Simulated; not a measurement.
Reactions of C₂H₈O₃Si₂, SMILES `O[SiH2]C=C[SiH](O)O`.

Gas-phase electronic energies from the program, PBE0-D4/def2-TZVP geometries. CCSD(T)/CBS is the MP2 limit (def2-TZVPP, def2-QZVPP) plus CCSD(T) − MP2 in def2-TZVPP, frozen cores. This one scheme is used for every species, atoms too. Double bonds are as drawn, so ΔE can hold a change between cis and trans. DFT in def2-TZVPP. Open shells (•) are unrestricted, without spin–orbit coupling. Spin–orbit coupling would lower the free atoms: a little for C, O, Si. Bonds to Ge, Se are less sure, by a few kJ/mol each and by 10 to 20 or more in all where they break to atoms, as the def2 sets lack core-valence functions. Scalar relativity is left out up to krypton. Each species was taken in one conformer, which may not be the lowest.

| reaction | r2SCAN-D4 (kJ/mol) | PBE-D4 (kJ/mol) | HF/CBS(def2) (kJ/mol) | PBE0-D4 (kJ/mol) | CCSD(T)/CBS(def2) (kJ/mol) |
| --- | --- | --- | --- | --- | --- |
| `O[SiH2]/C=C\[SiH](O)O` + `O[SiH2][Si](F)(Cl)Cl` → `O[SiH](O)[Si](F)(Cl)Cl` + `O[SiH2]/C=C\[SiH2]O` | 6 | 4 | 7 | 6 | 7 |
| `O[SiH2]/C=C\[SiH](O)O` + H₂ → `O[SiH](O)/C=C/[SiH3]` + H₂O | 82 | 74 | 59 | 71 | 73 |
| `O[SiH2]/C=C\[SiH](O)O` + H–F → `O[SiH2]/C=C\[SiH](O)F` + H₂O | -53 | -49 | -58 | -49 | -51 |
| `O[SiH2]/C=C\[SiH](O)O` + CH₃OH → `CO[SiH](O)O` + `C=C[SiH2]O` | -111 | -96 | -143 | -103 | -113 |
| `O[SiH2]/C=C\[SiH](O)O` + `[OH][GeH2][OH]` → `O[SiH2][O][GeH2][OH]` + `C=C[SiH](O)O` | -122 | -107 | -160 | -115 | -128 |
| `O[SiH2]/C=C\[SiH](O)O` → `C=C[SiH](O)[SiH](O)O` | 25 | 14 | 26 | 18 | 24 |
| `O[SiH2]/C=C\[SiH](O)O` → `C=C[SiH2]O` + `O[Si]O` | 153 | 134 | 122 | 148 | 139 |
| `O[SiH2]/C=C\[SiH](O)O` → 2 C• + 8 H• + 3 O• + 2 Si• | 5893 | 5957 | 4266 | 5844 | 5909 |
| `O[SiH2]/C=C\[SiH](O)O` + `[SiH3][Se][GeH3]` → `O[SiH2][Se][SiH3]` + `O[SiH](O)/C=[CH]\[GeH3]` | 14 | 14 | 15 | 14 | 9 |
| `O[SiH2]/C=C\[SiH](O)O` + `C[SiH3]` → `C[SiH2][SiH](O)O` + `C=C[SiH2]O` | 27 | 19 | 21 | 20 | 25 |

Largest T1 diagnostic: 0.015, for `O[Si]O`.

Wall-clock times of runs on species here (2 to 15 atoms): CCSD(T)/def2-QZVPP single point (5 runs), 0.15 s to 2.1 min each on 2 threads; PBE0-D4/def2-TZVP relaxation (21 runs), 0.15 s to 3 min each on 2 to 4 threads, plus one NVIDIA H100 GPU for 9 of the runs. They ran on various AMD EPYC, Arm Neoverse and Intel Xeon processors (where recorded). Some hosts and some GPUs were shared, and the program was a development build.
